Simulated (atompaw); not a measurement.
## Plane-wave convergence, PAW (atompaw) potential for Tc (Z = 43)

atompaw 4.2.0.5 input, output lines left out:

```
Tc 43
GGA-PBE scalarrelativistic loggrid 1500 logderivrange -5 5 251
5 5 4 0 0 0
5 1 0
4 2 5
0 0 0
c
c
c
c
v
c
c
v
v
c
v
2
2.65 2.00 2.45 2.35
y
2.2
n
n
y
1.35
n
custom polynom vanderbiltortho sinc
bessel
2.65
2.65
1.95
2.65
1.80
1.80
```

The pseudo-atom Hamiltonian at the reference potential is diagonalised in spherical Bessel functions j_l(qr) that vanish at 20 bohr, with q² up to the cutoff. All-electron valence levels (Ry): 5s -0.3707, 4p -3.3326, 5p -0.1028, 4d -0.4897.

How do the lowest levels (Ry) of each channel move with the cutoff, and are there ghosts?

| cutoff (Ry) | s #1 | s #2 | p #1 | p #2 | d #1 | d #2 | f #1 | f #2 | Σ f·Δε (mRy) |
| --- | --- | --- | --- | --- | --- | --- | --- | --- | --- |
| 8 | -0.3705 | 0.0034 | -2.3514 | -0.1014 | -0.0479 | 0.0675 | 0.1080 | 0.2271 | 8096.3 |
| 10 | -0.3705 | 0.0034 | -2.9650 | -0.1027 | -0.1455 | 0.0615 | 0.1080 | 0.2271 | 3926.9 |
| 15 | -0.3706 | 0.0034 | -3.3147 | -0.1028 | -0.3590 | 0.0571 | 0.1080 | 0.2271 | 761.1 |
| 18 | -0.3707 | 0.0034 | -3.3284 | -0.1028 | -0.4493 | 0.0561 | 0.1080 | 0.2271 | 227.2 |
| 25 | -0.3707 | 0.0034 | -3.3308 | -0.1028 | -0.4854 | 0.0557 | 0.1080 | 0.2271 | 32.4 |
| 30 | -0.3707 | 0.0034 | -3.3318 | -0.1028 | -0.4884 | 0.0557 | 0.1080 | 0.2271 | 11.5 |
| 35 | -0.3707 | 0.0034 | -3.3324 | -0.1028 | -0.4885 | 0.0557 | 0.1080 | 0.2271 | 7.2 |
| 45 | -0.3707 | 0.0034 | -3.3325 | -0.1028 | -0.4893 | 0.0557 | 0.1080 | 0.2271 | 2.5 |
| 50 | -0.3707 | 0.0034 | -3.3326 | -0.1028 | -0.4895 | 0.0557 | 0.1080 | 0.2271 | 1.0 |
| 60 | -0.3707 | 0.0034 | -3.3326 | -0.1028 | -0.4896 | 0.0557 | 0.1080 | 0.2271 | 0.5 |
| 70 | -0.3707 | 0.0034 | -3.3326 | -0.1028 | -0.4896 | 0.0557 | 0.1080 | 0.2271 | 0.3 |
| 400 | -0.3707 | 0.0034 | -3.3326 | -0.1028 | -0.4897 | 0.0557 | 0.1080 | 0.2271 | 0.0 |

Result: no extra level below or beside the all-electron valence levels (s, p, d, f tested); 10 mRy is reached at 35 Ry and 1 mRy at 55 Ry.

Time and hardware: the atompaw run behind this took 3.3 s (wall time) on one thread (processor not recorded).
